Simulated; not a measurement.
`C=[C]1C[CH2][Zn]1` → 4 C• + 6 H• + Zn (atom)  (atomization)

Program: an electronic-structure code. Geometries: PBE0-D4/def2-TZVP. ΔE: electronic, gas phase. CCSD(T)/CBS is the MP2 limit (def2-TZVPP, def2-QZVPP) plus CCSD(T) − MP2 in def2-TZVPP, frozen cores. This one scheme is used for every species, atoms too. DFT in def2-TZVPP. B3LYP here is the variant with VWN-RPA as its local correlation; programs differ in this. Open shells (•) are unrestricted, without spin–orbit coupling. Spin–orbit coupling would lower the free atoms: a little for C. Scalar relativity is left out up to krypton.

| level | ΔE (kJ/mol) |
| --- | --- |
| r2SCAN-D4 | 4121.4 |
| PBE0 | 4115.5 |
| B3LYP | 4035.5 |
| MP2/def2-TZVPP | 4070.9 |
| CCSD/def2-TZVPP | 3909.0 |
| CCSD(T)/def2-TZVPP | 3986.3 |
| SCS-MP2/def2-QZVPP | 4084.6 |
| CCSD/CBS(def2) | 3997.4 |

Task: What does CCSD(T)/CBS give? (Estimate.)

Result: The calculation gave: +4074.7 kJ/mol. The listed levels differ from it by 46.7, 40.8, -39.2, -3.8, -165.7, -88.4, 9.9, -77.3 kJ/mol.

Largest T1 diagnostic among the species: 0.017.

In def2-TZVPP, CCSD(T) changes the Hartree–Fock value by +1039.7 kJ/mol (the triples alone add +77.3 kJ/mol) and MP2 by +1124.3 kJ/mol; breaking electron pairs costs correlation energy, which Hartree–Fock lacks. The D4 term adds +37.3 kJ/mol with B3LYP and +19.3 kJ/mol with PBE0; it sums over pairs of atoms, weighted by their polarisabilities, and B3LYP, whose exchange is more repulsive, gets the larger term.

For atomizations the MP2-based limit and the directly extrapolated one differ by several kJ/mol either way, and by 10 to 25 for some Ge, Se and Sn compounds, so smaller differences from it don't rank the levels.

Wall times of runs on species here (11 atoms): PBE0-D4/def2-TZVPP single point, 24 s; r2SCAN-D4/def2-TZVPP single point, 27 s; PBE0-D4/def2-TZVP relaxation, 1.7 min. They ran on one NVIDIA H100 GPU, with 2 threads of AMD EPYC 7R13. The hosts and some GPUs were shared, so the times are rough. The program was a development build.
